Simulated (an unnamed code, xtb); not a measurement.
## Relative energy of two isomers of C3H10Sn

Structure X: `C[CH2][SnH2][CH3]`, a singlet. Structure Y: `[CH3][SnH]([CH3])[CH3]`, a singlet. Both are isolated molecules in the gas phase, relaxed with B3LYP-D3(BJ)/def2-SVP; each stands in its lowest conformer found.

Runs give these differences E(Y) − E(X): GFN2-xTB +7.8 kcal/mol; HF/STO-3G −11.0 kcal/mol (at GFN2-xTB geometries); r2SCAN-D4/def2-SVP −6.7 kcal/mol (at GFN2-xTB geometries).

Estimate E(Y) − E(X) at the level CCSD(T)/def2-SVP + ΔMP2/def2-TZVPP.

Calculated at CCSD(T)/def2-SVP + ΔMP2/def2-TZVPP: E(Y) − E(X) = −9.1 kcal/mol, so structure Y lies lower.

Level by level:

```csv
level,geometry,E(Y) − E(X) (kcal/mol),departure from the last row (kcal/mol),"job, with rough time for the two"
GFN2-xTB,GFN2-xTB,+7.8,+16.9,optimisation
HF/STO-3G,GFN2-xTB,−11.0,−1.9,"single point, 0.74 s"
r2SCAN-D4/def2-SVP,GFN2-xTB,−6.7,+2.3,"single point, 4 s"
B3LYP-D3(BJ)/def2-SVP,B3LYP-D3(BJ)/def2-SVP,−5.8,+3.2,"optimisation, 34 s"
HF/def2-SVP,B3LYP-D3(BJ)/def2-SVP,−5.8,+3.2,part of the CCSD(T) run
MP2/def2-SVP,B3LYP-D3(BJ)/def2-SVP,−6.2,+2.8,part of the CCSD(T) run
CCSD(T)/def2-SVP,B3LYP-D3(BJ)/def2-SVP,−5.3,+3.7,single point
CCSD(T)/def2-SVP + ΔMP2/def2-TZVPP,B3LYP-D3(BJ)/def2-SVP,−9.1,,"single point, 49 s"
```

As drawn, Y has 1 C–Sn, 1 C–H in place of 1 C–C, 1 Sn–H.

GFN2-xTB puts the two in the other order. The largest departure from CCSD(T)/def2-SVP + ΔMP2/def2-TZVPP is that of GFN2-xTB, 16.9 kcal/mol. The last row adds to CCSD(T) the change of the MP2 difference between the two basis sets, here −3.7 kcal/mol, a large step that makes the value less sure.

With harmonic frequencies from B3LYP-D3(BJ)/def2-SVP (ideal gas, rigid rotor, one conformer each, 298.15 K, 1 atm): on the last row, ΔE + ΔZPE = −8.9 kcal/mol. A mode under 50 cm⁻¹ makes harmonic enthalpies and free energies unreliable, so none is given.

The correlated steps freeze 7 core orbitals; the filled d shell of Sn is correlated, in a basis made for valence electrons. Atoms past krypton carry core potentials in the def2 sets, other sets are all-electron and non-relativistic, and no spin–orbit term is included. Codes used: unnamed code, xtb 6.7.1; the last row on 2 threads of Arm Neoverse V2 on a shared host.
